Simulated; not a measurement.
Results of a calculation; reference values are marked as such.
Q: The mean radii <r> (bohr) of the occupied orbitals of an atom or ion are listed with their occupations. Code: a radial shooting solver on a logarithmic mesh with Libxc functionals. Model: scalar-relativistic Kohn-Sham, PBE, spin-polarised, spherical densities, finite nucleus; Fermi nuclear charge, rms radius of each element as measured or else 0.836 A^(1/3) + 0.57 fm.

| orbital | occ. | <r> |
|---|---|---|
| 1s down | 1 | 0.01280 |
| 1s up | 1 | 0.01280 |
| 2s up | 1 | 0.05371 |
| 2s down | 1 | 0.05371 |
| 2p up | 3 | 0.05065 |
| 2p down | 3 | 0.05065 |
| 3s up | 1 | 0.1387 |
| 3s down | 1 | 0.1387 |
| 3p up | 3 | 0.1439 |
| 3p down | 3 | 0.1439 |
| 3d up | 5 | 0.1312 |
| 3d down | 5 | 0.1312 |
| 4s up | 1 | 0.2989 |
| 4s down | 1 | 0.2989 |
| 4p up | 3 | 0.3237 |
| 4p down | 3 | 0.3237 |
| 4d up | 5 | 0.3351 |
| 4d down | 5 | 0.3351 |
| 4f up | 7 | 0.3275 |
| 4f down | 7 | 0.3274 |
| 5s up | 1 | 0.6143 |
| 5s down | 1 | 0.6129 |
| 5p up | 3 | 0.6938 |
| 5p down | 3 | 0.6919 |
| 5d up | 5 | 0.8077 |
| 5d down | 5 | 0.8053 |
| 6s up | 1 | 1.353 |
| 6s down | 1 | 1.365 |
| 6p up | 3 | 1.689 |
| 6p down | 3 | 1.720 |
| 5f up | 7 | 1.254 |
| 5f down | 1 | 1.307 |

Name the element and its charge. Open shells, if any, are filled with parallel spins first.

A: Z = 96, curium, charge +2: Cm2+ in [Rn] 5f8. The 1s radius gives Z: for a bare nucleus <r> = (2 gamma + 1)/(2Z) with gamma = sqrt(1 - (Z/c)^2), 0.01264 bohr for Z = 96, and screening makes it slightly larger (0.01280 here). The occupations add up to 94, and the charge is Z minus that.

The calculation behind this took 0.35 s of wall time on one thread (processor not recorded).
